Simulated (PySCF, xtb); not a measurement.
Sn(H)(F)2(OMe) (CH4F2OSn), SMILES C[O][SnH]([F])[F].

GFN2-xTB run with xtb 6.7.1 at its own geometry gives an orbital gap of 3.67 eV and a dipole moment of 4.72 D.

Coordinates come from a B3LYP-D3(BJ)/def2-SVP optimisation. The structure was generated by enumeration; whether it is a known compound was not checked. The def2 effective core potentials stand for the cores of Sn; spin–orbit coupling is left out. One conformer was computed; it need not be the lowest.

Task: What does HF/def2-TZVP run with PySCF give? (An estimate is asked for; the answer gives what the named calculation found.)

Result: gap 14.50 eV (levels -12.60 and 1.90 eV), dipole 2.33 D.
